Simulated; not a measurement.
Consider the substitution at a C–Cl bond: `N=CCl` + `BO` → `BOC=N` + HCl.

Gas-phase electronic energies from the program, PBE0-D4/def2-TZVP geometries. CCSD(T)/CBS is the MP2 limit (def2-TZVPP, def2-QZVPP) plus CCSD(T) − MP2 in def2-TZVPP, frozen cores. This one scheme is used for every species. Functionals use def2-TZVPP. HSE06 is defined as in plane-wave codes. One conformer a species, not always the lowest.

`N=CCl`:

Z-matrix (Å, degrees):
```
C
N 1 1.247
Cl 1 1.729 2 121.0
H 1 1.091 2 128.0 3 180.0
H 2 1.019 1 110.5 3 -180.0
```

`BO`:

Cartesian coordinates in Å:
```
B 0.257 0.052 -0.330
O -0.771 -0.480 0.362
H 0.434 -0.363 -1.437
H 0.950 0.903 0.161
H -0.870 -0.113 1.244
```

`BOC=N`:

```xyz
8

B     1.290   -0.187    0.731
O     0.248   -0.856    0.164
C    -0.746   -0.239   -0.520
N    -1.229    0.853   -0.143
H     1.467    0.967    0.484
H     2.005   -0.843    1.425
H    -1.062   -0.842   -1.374
H    -1.974    1.148   -0.767
```

HCl:

Cartesian coordinates in Å:
```
Cl 0.239 0.589 0.073
H -0.239 -0.589 -0.073
```

```
             level  ΔE (kcal/mol)  difference from CCSD(T)/CBS
           BLYP-D4           -0.2                          1.2
               PBE            0.6                          2.0
            revPBE            1.4                          2.8
            r2SCAN           -0.9                          0.5
             HSE06           -0.7                          0.7
           LC-ωPBE           -2.0                         -0.6
   CCSD/def2-TZVPP           -2.5                         -1.1
CCSD(T)/def2-TZVPP           -2.0                         -0.6
SCS-MP2/def2-QZVPP           -1.1                          0.3
     MP2/CBS(def2)           -0.4                          1.0
       CCSD(T)/CBS           -1.4                            0
```

Largest T1 diagnostic among the species: 0.015.

Leaving LDA and LC-ωPBE aside and taking each functional with its dispersion term where it has one, the values, not all of them listed here, spread over 3.3 kcal/mol, from BHLYP-D4 to revPBE-D4. LDA lies −2.2 kcal/mol from PBE without D4. From PBE to PBE0 (25 % exact exchange), in def2-TZVPP and without D4, ΔE moves by −1.4 kcal/mol. At CCSD(T), def2-SVP lies −2.0 kcal/mol from the extrapolated value and def2-TZVPP −0.6 kcal/mol.

CCSD(T)/CBS has its own doubt, a few kJ/mol and more with outer-core shells, so smaller differences from it don't rank the levels.

Wall times of runs on species here (2 to 8 atoms): CCSD(T)/def2-SVP single point (4 runs), 0.1 to 2.1 s each; BLYP-D4/def2-TZVPP single point (4 runs), 0.2 to 1.6 s each; PBE-D4/def2-TZVPP single point (4 runs), 0.25 to 1.9 s each; CCSD(T)/def2-TZVPP single point (4 runs), 0.25 to 41 s each; MP2/def2-QZVPP single point, 14 s; PBE0-D4/def2-TZVP vibrational analysis (4 runs), 1.5 to 77 s each. They ran on 2 threads of Arm Neoverse V1 (where recorded). Some hosts were shared with other jobs. The program was a development build.
